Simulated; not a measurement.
Kinetic energies: the exact non-interacting value of the Kohn-Sham orbitals and orbital-free approximations, in hartree. Species: Sb3+ [Kr] 4d10 5s2; Ag+ [Kr] 4d10. Calculated with a radial shooting solver on a logarithmic mesh with Libxc functionals: non-relativistic Kohn-Sham, exchange-only PBE, spin-polarised, spherical densities, point nucleus. Every spin shell is full or empty, so the densities are truly spherical. Functionals are evaluated on that one density, not self-consistently.

functional         Sb3+      Ag+
exact           6310.98  5196.86
Thomas-Fermi     5978.9   4916.8
von Weizsacker   2607.0   2204.0
TF + vW          8585.9   7120.8
TF + vW/9        6268.6   5161.7
TF + vW/5        6500.3   5357.6
LC94             6315.5   5200.6
APBEK            6318.8   5203.6
revAPBEK         6330.0   5213.2
Perdew 92        6269.2   5162.2
Thakkar          6274.8   5168.5
Pearson          6253.6   5148.3
LKT              7513.8   6218.1
PG1              7255.7   6000.0
DePristo-Kress   6305.1   5192.6
Ernzerhof        6286.0   5176.7

Time and hardware: two timed runs behind this needed 0.19 s of wall time each, on one thread (processor not recorded).
